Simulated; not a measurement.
Gas-phase electronic energies from the program, PBE0-D4/def2-TZVP geometries. CCSD(T)/CBS is the MP2 limit (def2-TZVPP, def2-QZVPP) plus CCSD(T) − MP2 in def2-TZVPP, frozen cores. This one scheme is used for every species. DFT in def2-TZVPP. B3LYP here is the variant with VWN-RPA as its local correlation; programs differ in this. Scalar relativity is left out up to krypton. Each species was taken in one conformer, which may not be the lowest.

Reaction (ligand exchange at a Zn–S bond): `C[S][Zn][S]C` + NH₃ → `C[S][Zn][NH2]` + CH₃SH

| level | ΔE (kcal/mol) | difference from CCSD(T)/CBS |
| --- | --- | --- |
| PBE-D4 | 17.2 | 0.1 |
| revPBE-D4 | 17.4 | 0.3 |
| r2SCAN-D4 | 17.2 | 0.1 |
| B3LYP-D4 | 17.0 | -0.1 |
| BHLYP-D4 | 17.8 | 0.7 |
| ωB97M-V | 16.6 | -0.5 |
| B2PLYP | 15.9 | -1.2 |
| BLYP | 15.4 | -1.7 |
| r2SCANh | 17.3 | 0.2 |
| SCS-MP2/def2-TZVPP | 15.2 | -1.9 |
| CCSD(T)/CBS | 17.1 | 0 |

**Question.** What do rigid-rotor, harmonic-oscillator terms from PBE0-D4/def2-TZVP frequencies (298.15 K, 1 bar) make of the CCSD(T)/CBS value? (An estimate is asked.)

**Answer.** Computed: ΔZPE = -1.6 kcal/mol, ΔH = +14.9 kcal/mol, ΔS = 12 J/(mol·K), ΔG = +14.1 kcal/mol. Modes under 50 cm⁻¹ make the entropy rough.

Largest T1 diagnostic among the species: 0.014.

The D4 term adds +0.9 kcal/mol with B3LYP and +0.6 kcal/mol with PBE0; it sums over pairs of atoms, weighted by their polarisabilities, and B3LYP, whose exchange is more repulsive, gets the larger term. In def2-TZVPP, CCSD(T) changes the Hartree–Fock value by −2.3 kcal/mol (the triples alone add +0.1 kcal/mol) and MP2 changes it by −2.2 kcal/mol.

CCSD(T)/CBS has its own doubt, a few kJ/mol, so smaller differences from it don't rank the levels.

Wall-clock times of runs on species here (4 to 11 atoms): revPBE-D4/def2-TZVPP single point (4 runs), 0.3 to 13 s each on 2 to 4 threads, plus one NVIDIA H100 GPU for one of the runs; PBE0-D4/def2-TZVP vibrational analysis (4 runs), 7.5 s to 2 min each on 2 to 4 threads, plus one NVIDIA H100 GPU for one of the runs. They ran on various AMD EPYC, Arm Neoverse and Intel Xeon processors. The hosts and some GPUs were shared with other jobs. The program was a development build.
